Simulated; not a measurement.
The numbers below are computed, except where a source is named.
Ni16+, 12 electrons, occupied as [Ne] 3s2. Code: a radial shooting solver on a logarithmic mesh with Libxc functionals. Model: scalar-relativistic Kohn-Sham, r2SCAN, spin-polarised, spherical densities, finite nucleus; meta-GGA in the generalised Kohn-Sham scheme; Fermi nuclear charge, rms radius 3.7757 fm.

Local quantities along the radius. ELF = 1/(1 + alpha^2) is the electron localisation function; alpha = (tau - tau_W)/tau_unif compares the Pauli kinetic energy density with that of the uniform gas (summed over spins). tau is taken from the large components.

```
   r/bohr * ELF (the largest magnitude, 1, reaches the edge; | marks zero)
 0.003129 |                                                      *
 0.003472 |                                                      *
 0.003883 |                                                      *
 0.004343 |                                                      *
 0.004858 |                                                      *
 0.005434 |                                                      *
 0.006078 |                                                      *
 0.006798 |                                                      *
 0.007604 |                                                      *
 0.008505 |                                                      *
 0.009513 |                                                      *
  0.01056 |                                                      *
  0.01181 |                                                      *
  0.01321 |                                                      *
  0.01477 |                                                      *
  0.01652 |                                                      *
  0.01848 |                                                      *
  0.02067 |                                                      *
  0.02312 |                                                      *
  0.02586 |                                                      *
  0.02892 |                                                     *
  0.03235 |                                                     *
   0.0359 |                                                    *
  0.04015 |                                                   *
  0.04491 |                                                *
  0.05023 |                                           *
  0.05618 |                                   *
  0.06284 |                          *
  0.07029 |                   *
  0.07862 |              *
  0.08794 |             *
  0.09836 |               *
   0.1091 |                    *
   0.1221 |                           *
   0.1365 |                                   *
   0.1527 |                                         *
   0.1708 |                                            *
   0.1911 |                                              *
   0.2137 |                                               *
    0.239 |                                              *
   0.2674 |                                           *
   0.2991 |                                   *
   0.3345 |                     *
   0.3712 |         *
   0.4151 |    *
   0.4643 |     *
   0.5194 |            *
   0.5809 |                               *
   0.6498 |                                               *
   0.7268 |                                                    *
   0.8129 |                                                      *
   0.9093 |                                                      *
    1.017 |                                                      *
    1.128 |                                                      *
    1.262 |                                                      *
    1.412 |                                                      *
    1.579 |                                                      *
    1.766 |                                                      *
    1.976 |                                                      *
```

On this mesh the ELF has minima near r = 0.088, 0.42 bohr, which separate the shells, and maxima near 0.21 (0.87).

The run behind this took 0.12 s on one thread (processor not recorded).
